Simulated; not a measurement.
Results of a calculation; reference values are marked as such.
The protactinium ion Pa22+, configuration [Xe] 4f14 5d1 (the NIST ground configuration). Code: a radial shooting solver on a logarithmic mesh with Libxc functionals. Model: scalar-relativistic Kohn-Sham, LDA (Slater exchange, VWN5 correlation), spin-polarised, spherical densities, finite nucleus; open shells are filled with parallel spins first (spin-orbit coupling, left out, can overturn this in heavy ions); Fermi nuclear charge, rms radius 5.6995 fm.

Normalised radial functions P(r) = r R(r), r in bohr:

r            5s up    5d up
0.0009576   0.1466   0.0000
0.001267    0.1746   0.0001
0.001676    0.2054   0.0001
0.0022      0.2365   0.0002
0.002911    0.2671   0.0005
0.003852    0.2917   0.0010
0.005056    0.3032   0.0021
0.00669     0.2923   0.0043
0.008852    0.2465   0.0089
0.01162     0.1571   0.0177
0.01537     0.0135   0.0351
0.02034    -0.1711   0.0674
0.0267     -0.3497   0.1216
0.03533    -0.4540   0.2107
0.04674    -0.3774   0.3357
0.06135    -0.0772   0.4720
0.08118     0.3675   0.5645
0.1074      0.6424   0.4992
0.141       0.4106   0.1919
0.1865     -0.3198  -0.3282
0.2468     -0.8967  -0.7563
0.324      -0.5768  -0.6852
0.4286      0.5537   0.0193
0.5672      1.4502   0.9361
0.7444      1.3651   1.3579
0.985       0.6767   1.0447
1.303       0.1699   0.4420
1.711       0.0202   0.0982
2.263       0.0008   0.0088
2.995       0.0000   0.0003

5s up: eigenvalue -754.87 eV, 4 radial nodes at r = 0.0157, 0.0646, 0.167, 0.378 bohr, <r> = 0.651 bohr, 90 % of the charge inside 0.911 bohr. 5d up: eigenvalue -528.80 eV, 2 radial nodes at r = 0.158, 0.426 bohr, <r> = 0.783 bohr, 90 % of the charge inside 1.11 bohr.

Timing: the calculation behind this took 0.26 s of wall time on one thread (processor not recorded).
